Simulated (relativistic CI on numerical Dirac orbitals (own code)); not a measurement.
# Level scheme of Th LXXXVIII

Calculated at this level of theory: Dirac-Coulomb-Breit CI, KLI orbitals optimised for each configuration, model QED (radiative potential, 1s self-energy scaled to tabulated hydrogen-like ionisation energies), unscaled Slater integrals (own radial code, finite nucleus).

Configuration list (outside the closed core 1s2): 2s, 2p, 3s, 3p, 3d, 4s, 4p, 4d, 4f, 5s, 5p, 5d, 5f, 5g, 6s, 6p, 6d. Levels of other configurations are missing.

The lowest level is 2s 2S_1/2, with 100 % of that term; Hund's rules for 2s give 2S with J = 1/2, in agreement.

```csv
No.,Configuration,Term,J,E (eV),%,Landé g,Lifetime (s)
1,2s,2S,1/2,0.0,100,1.921,
2,2p,2P°,1/2,273.9,100,0.585,6.06e-11
3,2p,2P°,3/2,4031.3,100,1.277,1.49e-14
4,3s,2S,1/2,17781.6,100,1.967,1.15e-15
5,3p,2P°,1/2,17852.9,100,0.631,5.27e-16
6,3p,2P°,3/2,18976.1,100,1.309,9.64e-16
7,3d,2D,3/2,18987.3,100,0.774,2.21e-16
8,3d,2D,5/2,19276.7,100,1.177,2.59e-16
9,4s,2S,1/2,23809.2,100,1.983,1.76e-15
10,4p,2P°,1/2,23837.4,100,0.647,9.21e-16
11,4p,2P°,3/2,24306.1,100,1.320,1.52e-15
12,4d,2D,3/2,24311.0,100,0.785,5.04e-16
13,4f,2F°,5/2,24434.1,100,0.843,1.11e-15
14,4d,2D,5/2,24434.2,100,1.187,5.98e-16
15,4f,2F°,7/2,24492.8,100,1.130,1.17e-15
16,5s,2S,1/2,26524.1,100,1.990,2.87e-15
17,5p,2P°,1/2,26538.1,100,0.654,1.60e-15
18,5p,2P°,3/2,26775.3,100,1.325,2.50e-15
19,5d,2D,3/2,26777.9,100,0.790,9.59e-16
20,5f,2F°,5/2,26841.0,100,0.848,2.12e-15
21,5d,2D,5/2,26841.0,100,1.192,1.14e-15
22,5g,2G,7/2,26871.1,100,0.880,3.75e-15
23,5f,2F°,7/2,26871.1,100,1.135,2.24e-15
24,5g,2G,9/2,26888.8,100,1.103,3.84e-15
25,6s,2S,1/2,27969.3,100,1.994,4.53e-15
26,6p,2P°,1/2,27977.2,100,0.658,2.60e-15
27,6p,2P°,3/2,28113.2,100,1.328,3.98e-15
28,6d,2D,3/2,28114.7,100,0.793,1.65e-15
29,6d,2D,5/2,28151.1,100,1.194,1.96e-15
```

Energies count from the lowest computed level; ° marks odd parity; lifetimes are radiative, by E1, M1, E2, M2 decay to levels of this space only.

The mean weight of the leading LS term, summed over parents, in these 29 levels is 100 %, and that of the leading jj configuration (from the same eigenvectors) 100 %.

At this charge energies of transitions that change n are usually good to better than 1 %, and those within a shell (Δn = 0) to a few per cent.

Time and hardware: the calculation behind this took 1.3 s of wall time on one thread (processor not recorded).
